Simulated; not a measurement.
The numbers below are computed, except where a source is named.
Question: Neutral roentgenium, [Rn] 5f14 6d10 7s1. Level of theory: non-relativistic Kohn-Sham, PBE, spin-polarised, spherical densities, point nucleus (a radial shooting solver on a logarithmic mesh with Libxc functionals). Every spin shell is full or empty, so the densities are truly spherical. Functionals are evaluated on that one density, not self-consistently. Rank these orbital-free kinetic functionals by their error against the exact value of the orbitals, and give that value: Thomas-Fermi, von Weizsacker, TF + vW/9, TF + vW/5, LC94, revAPBEK, Thakkar, LKT.

Answer: Exact: 40074.9 hartree. From best to worst, with 100 (|E| - |E exact|)/|E exact| (equal figures are ties): LC94 +0.04, revAPBEK +0.17, TF + vW/9 -0.62, Thakkar -0.86, TF + vW/5 +2.20, Thomas-Fermi -4.14, LKT +14.08, von Weizsacker -68.31.

Cost: the calculation behind this took 0.35 s (wall time) on one thread (processor not recorded).
